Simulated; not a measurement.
Reactions of CH5FSiZn (`FC[SiH2][ZnH]`).

Calculated with an electronic-structure code (gas phase, PBE0-D4/def2-TZVP geometries, no zero-point term in ΔE). CCSD(T)/CBS adds triple-zeta CCSD(T) − MP2 to the extrapolated MP2 energy (def2 sets, frozen cores). This one scheme is used for every species. Functionals use def2-TZVPP. For Br outer-core shells are correlated without core-valence functions, which leaves a few kJ/mol of doubt a bond. Scalar relativity is left out up to krypton. One conformer a species, not always the lowest. Close contacts that the SMILES don't draw, and that count in the energies: F···B 1.84 Å in `B[SiH2][SiH2]CF`; Al···F 2.01 Å in `FC[SiH2][NH][AlH2]`.

| reaction | PBE-D4 (kJ/mol) | CCSD(T)/CBS(def2) (kJ/mol) |
| --- | --- | --- |
| `FC[SiH2][ZnH]` + `CCCBr` → `FC[SiH2]Br` + `CC[CH2][ZnH]` | -80 | -93 |
| `FC[SiH2][ZnH]` + `COCN` → `CO[SiH2]CF` + `N[CH2][ZnH]` | -55 | -78 |
| `FC[SiH2][ZnH]` + `B[SiH2]N` → `B[SiH2][SiH2]CF` + `[NH2][ZnH]` | 5 | 19 |
| `FC[SiH2][ZnH]` + H₂ → `[ZnH2]` + `FC[SiH3]` | 16 | 7 |
| `FC[SiH2][ZnH]` + `FCO[SiH2]F` → `F[SiH2][O][ZnH]` + `FC[SiH2]CF` | -78 | -101 |
| `FC[SiH2][ZnH]` + `[NH2][AlH2]` → `[ZnH2]` + `FC[SiH2][NH][AlH2]` | -35 | -57 |
| `FC[SiH2][ZnH]` + CH₃OH → `C[O][ZnH]` + `FC[SiH3]` | -7 | -20 |
| `FC[SiH2][ZnH]` + `F[SiH2]Cl` → `Cl[SiH2][ZnH]` + `FC[SiH2]F` | 13 | 13 |
| `FC[SiH2][ZnH]` + `BCC(B)C` → `B[CH](C)[ZnH]` + `BC[SiH2]CF` | -39 | -56 |
| `FC[SiH2][ZnH]` + `OCF` → `FC[O][ZnH]` + `FC[SiH3]` | -28 | -46 |

Largest T1 diagnostic: 0.017, for `C[O][ZnH]`.

Wall times of runs on species here (2 to 15 atoms): PBE-D4/def2-TZVPP single point (28 runs), 0.1 to 3.1 s each on 2 to 4 threads; CCSD(T)/def2-TZVPP single point (18 runs), 0.1 s to 5.7 min each on 2 to 4 threads, plus one NVIDIA H100 GPU for one of the runs. They ran on various AMD EPYC, Arm Neoverse and Intel Xeon processors (where recorded). Some hosts and some GPUs were shared with other jobs. The program was a development build.
